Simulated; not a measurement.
Molecule: CH3F3GeO, charge 0, multiplicity 1. 
Geometry from a B3LYP-D3(BJ)/def2-TZVP optimisation:
```xyz
9

C     -2.4285    -0.3701    -0.0785
O     -1.1409    -0.7057    -0.6232
Ge     0.3024     0.0298    -0.0081
F      0.2950     1.7382    -0.1730
F      0.5439    -0.2845     1.6618
F      1.6404    -0.5861    -0.8688
H     -3.1567    -0.9606    -0.6307
H     -2.6492     0.6903    -0.2136
H     -2.4872    -0.6265     0.9808
```
Charge 0, spin multiplicity 1.

Property: vertical triplet-singlet gap (E(triplet) - E(singlet); each state is the SCF solution reached for its spin), in kcal/mol. Correlated levels leave the core frozen unless marked. Open shells are spin-unrestricted. No spin-orbit coupling. Frozen are the shells of the preceding noble gas and the d and f shells that filled before the atom's block. No relativistic terms. CBS(X,Y): correlation extrapolated as X^-3; Hartree-Fock from the larger set. The bracket is a focal-point correction in the basis named.

```
level                                                          program  vertical triplet-singlet gap (kcal/mol)
-------------------------------------------------------------  -------  ---------------------------------------
SVWN5/def2-TZVPD                                               unnamed                                      ___
PBE/def2-TZVPD                                                 unnamed                                      ___
r2SCAN/def2-TZVPD                                              unnamed                                      ___
B3LYP/def2-TZVPD                                               unnamed                                    142.6
BHLYP/def2-TZVPD                                               unnamed                                    148.8
CAM-B3LYP/def2-TZVPD                                           unnamed                                    146.9
B2PLYP/def2-TZVPD                                              unnamed                                      ___
RI-MP2/CBS(aug-cc-pVTZ,aug-cc-pVQZ)+[CCSD(T)-MP2]/aug-cc-pVTZ  unnamed                                    161.1
```

What belongs in the gaps?


- SVWN5/def2-TZVPD, vertical triplet-singlet gap (kcal/mol): 133.9
- PBE/def2-TZVPD, vertical triplet-singlet gap (kcal/mol): 134.9
- r2SCAN/def2-TZVPD, vertical triplet-singlet gap (kcal/mol): 142.0
- B2PLYP/def2-TZVPD, vertical triplet-singlet gap (kcal/mol): 151.8
